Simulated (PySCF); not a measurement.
Excitation energy of Np by level of theory

Np [Rn] 5f4 6d1 7s2 (high-spin determinant) → Np [Rn] 5f4 6d2 7s1 (high-spin determinant), as a difference of total energies. Calculation: PySCF 2.14, in ANO-RCC-VTZP; scalar relativity by spin-free X2C-1e. Correlated levels: valence: [Xe] 4f14 5d10 frozen; valence and next inner shell: [Kr] 4d10 4f14 frozen. The calculations carry no spin-orbit coupling.

| method | excitation energy (cm⁻¹) |
| --- | --- |
| UHF | 3240.1 |
| MP2 (valence) | 7214.8 |
| SCS-MP2 (valence) | 9784.1 |
| MP2 (valence and next inner shell) | 7880.1 |
| SCS-MP2 (valence and next inner shell) | 10231 |

**Question.** How much does correlation contribute at MP2 (valence and next inner shell)?

**Answer.** 7880.1 − (3240.1) = 4640.0 cm⁻¹, measured against UHF.

One determinant can mix LS terms or lose the atom's symmetry, so its energy needn't be that of a pure term.
